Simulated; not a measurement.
`C/N=C(\C)[SiH3]` + H₂ → `C/C=N/C` + SiH₄  (hydrogenolysis of a C–Si bond)

Isolated molecules relaxed with PBE0-D4/def2-TZVP; ΔE leaves out vibrations. CCSD(T)/CBS adds triple-zeta CCSD(T) − MP2 to the extrapolated MP2 energy (def2 sets, frozen cores). This one scheme is used for every species. Double bonds are as drawn, so ΔE can hold a change between cis and trans. DFT in def2-TZVPP.

```json
{"level": "PBE0-D4", "ΔE (kJ/mol)": "-49.2"}
{"level": "HF/def2-TZVPP", "ΔE (kJ/mol)": "-82.1"}
{"level": "MP2/def2-TZVPP", "ΔE (kJ/mol)": "-44.0"}
{"level": "SCS-MP2/def2-QZVPP", "ΔE (kJ/mol)": "-48.7"}
```

Q: What does CCSD(T)/CBS give? (An estimate is asked.)

A: Computed: -45.6 kJ/mol. The listed levels differ from it by -3.6, -36.5, 1.6, -3.1 kJ/mol.

Largest T1 diagnostic among the species: 0.012.

In def2-TZVPP, CCSD(T) changes the Hartree–Fock value by +32.1 kJ/mol (the triples alone add +6.5 kJ/mol) and MP2 changes it by +38.2 kJ/mol. From PBE to PBE0 (25 % exact exchange), in def2-TZVPP and without D4, ΔE moves by −4.5 kJ/mol.

CCSD(T)/CBS has its own doubt, a few kJ/mol and more with outer-core shells, so smaller differences from it don't rank the levels.

Wall-clock times of runs on species here (2 to 14 atoms): PBE0-D4/def2-TZVPP single point (4 runs), 0.05 to 3.5 s each; CCSD(T)/def2-TZVPP single point (4 runs), 0.1 s to 4.8 min each. They ran on 2 to 4 threads of Arm Neoverse V1 (where recorded). Some hosts were shared, and the program was a development build.
